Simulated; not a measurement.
Species: Fm V. Configuration: [Rn] 5f8 6f2 (not the ground configuration).

Calculated with a radial shooting solver on a logarithmic mesh with Libxc functionals: Dirac Kohn-Sham, BLYP, spin-unpolarised, spherical densities, point nucleus; open shells fill j = l - 1/2 first.

Energy parts (hartree):
part                       energy
total                 -34918.5799
kinetic                45299.4446
electron-nucleus      -92273.0961
Hartree                12615.2024
exchange-correlation    -560.1308

Orbitals (lengths in bohr, moments of r in powers of bohr; <r^-3> diverges for s and p1/2; r(90%) holds 90 % of the orbital's charge):
orbital  occ.  eigenvalue (hartree)   <1/r>  <r^-3>  r(90%)
1s1/2       2             -5242.204   145.0       -  0.0224
2s1/2       2             -1013.486   37.36       -  0.0787
2p1/2       2             -979.2676   37.16       -  0.0677
2p3/2       4             -764.0115   25.12   48050  0.0828
3s1/2       2             -264.3049   13.41       -   0.191
3p1/2       2             -248.8754   13.27       -   0.184
3p3/2       4             -198.1908   10.07   12370   0.212
3d3/2       4             -174.8365   9.977    2220   0.188
3d5/2       6             -165.1202   9.396    1619   0.196
4s1/2       2             -72.34586   5.745       -   0.399
4p1/2       2             -65.25339   5.620       -   0.400
4p3/2       4             -51.48859   4.524    3419   0.454
4d3/2       4             -40.55234   4.352   586.7   0.456
4d5/2       6             -38.11427   4.147   415.0   0.471
4f5/2       6             -23.70586   3.909   107.7   0.464
4f7/2       8             -23.02841   3.832   99.56   0.471
5s1/2       2             -18.58257   2.610       -   0.797
5p1/2       2             -15.66341   2.494       -   0.827
5p3/2       4             -12.07171   2.077   888.9   0.941
5d3/2       4              -7.84759   1.866   132.1    1.04
5d5/2       6              -7.30957   1.785   91.87    1.08
6s1/2       2              -4.44388   1.139       -    1.68
6p1/2       2              -3.50251   1.035       -    1.84
6p3/2       4              -2.80907  0.8691   166.8    2.12
5f5/2       6              -2.59597   1.354   14.71    1.48
5f7/2       2              -2.50707   1.323   13.36    1.51
6d3/2       0              -1.68144  0.6784   17.69    2.72
6d5/2       0              -1.61007  0.6512   12.22    2.82
7s1/2       0              -1.49615  0.5096       -    3.55
6f5/2       2              -0.74890  0.3800   1.095    4.77
6f7/2       0              -0.74227  0.3761   1.029    4.82

The highest occupied level is 6f5/2 at -20.379 eV. The configuration is held as typed, so some empty levels lie below it. Summed over all electrons, <r^2> = 63.37 bohr^2, which gives a Langevin (diamagnetic) susceptibility term of -50.2 x 10^-6 cm^3/mol. The density falls to 0.001 e/bohr^3 at r = 4.67 bohr.

The run behind this took 0.32 s on one thread (processor not recorded).
